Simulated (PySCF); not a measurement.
The PySCF input:
```python
from pyscf import gto, scf, mp

mol = gto.M(
    atom='''
C    -0.12204909   -0.00422136    0.64509125
F    -0.02347795    1.13289904   -0.27210005
F     0.00314120   -1.13074558   -0.28187669
H     0.91532526    0.00594698    1.11524321
''',
    basis='pcseg-1',
    charge=-1,
    verbose=4,
)

mf = scf.RHF(mol)
mf.kernel()

pt = mp.MP2(mf)
pt.kernel()
print('E(MP2) = %.10f' % pt.e_tot)
```

Give the MP2 correlation energy at the level MP2/pcseg-1 (PySCF).

-0.5134 Eh

What is the computed SCF-reference Mulliken (on the basis functions themselves) charges in atom order (MP2/pcseg-1)?

C1 0.21, F2 -0.57, F3 -0.57, H4 -0.06
